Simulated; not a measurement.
The numbers below are computed, except where a source is named.
The arsenic ion As4+, 29 electrons, occupied as [Ar] 3d10 4f1 (not the ground configuration).

Level of theory: Dirac Kohn-Sham, LDA (Slater exchange, Perdew-Wang correlation), spin-unpolarised, spherical densities, finite nucleus; open shells are shared between the two j in proportion to 2j + 1; Fermi nuclear charge, rms radius 4.0968 fm (a radial shooting solver on a logarithmic mesh with Libxc functionals).

Energy parts (hartree):
| part | energy |
|---|---|
| total | -2252.39086 |
| kinetic | 2302.42684 |
| electron-nucleus | -5378.76329 |
| Hartree | 902.92480 |
| exchange-correlation | -78.97921 |

Orbitals (lengths in bohr, moments of r in powers of bohr; r(max) is where P^2 peaks):
| orbital | occ. | eigenvalue (hartree) | r(max) | <r^2> | <1/r> |
|---|---|---|---|---|---|
| 1s1/2 | 2 | -432.0033 | 0.02977 | 0.002793 | 33.42 |
| 2s1/2 | 2 | -56.69145 | 0.1704 | 0.04857 | 7.405 |
| 2p1/2 | 2 | -50.93913 | 0.1342 | 0.03751 | 7.377 |
| 2p3/2 | 4 | -49.59733 | 0.1372 | 0.03898 | 7.162 |
| 3s1/2 | 2 | -9.10795 | 0.5222 | 0.4124 | 2.396 |
| 3p1/2 | 2 | -7.17056 | 0.5150 | 0.4348 | 2.277 |
| 3p3/2 | 4 | -6.98455 | 0.5236 | 0.4497 | 2.225 |
| 3d3/2 | 4 | -3.64534 | 0.4721 | 0.5411 | 1.944 |
| 3d5/2 | 6 | -3.61778 | 0.4749 | 0.5477 | 1.931 |
| 4s1/2 | 0 | -2.28523 | 1.462 | 3.010 | 0.8198 |
| 4p1/2 | 0 | -1.82409 | 1.615 | 3.778 | 0.7267 |
| 4p3/2 | 0 | -1.80100 | 1.637 | 3.872 | 0.7164 |
| 4f5/2 | 0.428571 | -0.69447 | 3.084 | 13.36 | 0.3307 |
| 4f7/2 | 0.571429 | -0.69444 | 3.084 | 13.37 | 0.3307 |

The highest occupied level is 4f7/2 at -18.897 eV. The configuration is held as typed, so some empty levels lie below it. The density falls to 0.001 e/bohr^3 at r = 4.24 bohr. The electron density at the nucleus is 3.534e+04 e/bohr^3.

Run on one thread of a shared host, so times are rough (Intel(R) Xeon(R) Platinum 8259CL CPU @ 2.50GHz): 0.15 s of CPU time, 0.15 s wall, 15 iterations on 2189 mesh points.
